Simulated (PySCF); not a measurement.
Method: PBE-D3(BJ)/def2-TZVP // B3LYP-D3(BJ)/def2-TZVP run with PySCF. Isolated molecules, 0 K electronic values unless said otherwise. One relaxed conformer stands for a flexible species; it need not be the lowest. Excitations are Tamm–Dancoff values on a coarser integration grid. The basis has no diffuse functions, so Rydberg states are missing or too high.

Reference species (SMILES): `O=C1CC=CC1` (neutral, multiplicity 1).

The T1 excitation (TDA) is 3.54 eV and the S1 oscillator strength is 0.000. The HOMO–LUMO gap is 3.87 eV.

Changed species: `O=C1C=CCC1`.

Question: Give the shifts of the T1 excitation (TDA), S1 oscillator strength and HOMO–LUMO gap.

Answer: the T1 excitation (TDA) falls by 0.63 eV, to 2.91 eV; the S1 oscillator strength is nearly the same; the HOMO–LUMO gap drops by 0.72 eV, to 3.15 eV.
